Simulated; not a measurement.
Reactions of `BC=C`.

Computed with an electronic-structure code on PBE0-D4/def2-TZVP structures; ΔE is electronic, products minus reactants. CBS: MP2 limit from def2 TZ/QZ plus the TZ coupled-cluster correction, frozen cores. This one scheme is used for every species. DFT in def2-TZVPP. For Br, Ge outer-core shells are correlated without core-valence functions, which leaves a few kJ/mol of doubt a bond. Scalar relativity is left out up to krypton. One conformer a species, not always the lowest.

| reaction | PBE-D4 (eV) | ωB97X-V (eV) | PBE0-D4 (eV) |
| --- | --- | --- | --- |
| `BC=C` + `[OH][GeH3]` → `B[O][GeH3]` + `C=C` | -1.22 | -1.27 | -1.22 |
| `BC=C` + `N=CO` → `BN=CO` + `C=C` | -0.97 | -0.84 | -0.90 |
| `BC=C` + `CBO` → `BB(C)O` + `C=C` | 0.54 | 0.56 | 0.56 |
| `BC=C` + `BS` → `BSB` + `C=C` | -0.41 | -0.43 | -0.42 |
| `BC=C` + `C[Si](N)(O)F` → `BN[Si](C)(O)F` + `C=C` | -1.16 | -1.16 | -1.15 |
| `BC=C` + `O[Si](F)(F)F` → `C=CO[Si](F)(F)F` + BH₃ | 1.03 | 0.96 | 1.03 |
| `BC=C` + CH₃NH₂ → `C=CNC` + BH₃ | 0.56 | 0.56 | 0.57 |
| `BC=C` + `C[SiH](O)Br` → `BO[SiH](C)Br` + `C=C` | -1.10 | -1.16 | -1.11 |

(1) Give the CCSD(T)/CBS values in the same order. (An estimate is asked.)

Largest T1 diagnostic: 0.015, for `BN=CO`.

Results:

(1) The calculation gave: -1.26, -0.82, 0.59, -0.45, -1.16, 1.07, 0.65, -1.16 eV.

Wall times of runs on species here: PBE0-D4/def2-TZVP vibrational analysis (16 runs), 3.5 s to 2.2 min each. They ran on 2 to 4 threads of various AMD EPYC, Arm Neoverse and Intel Xeon processors (where recorded). Some shared hosts; development build.
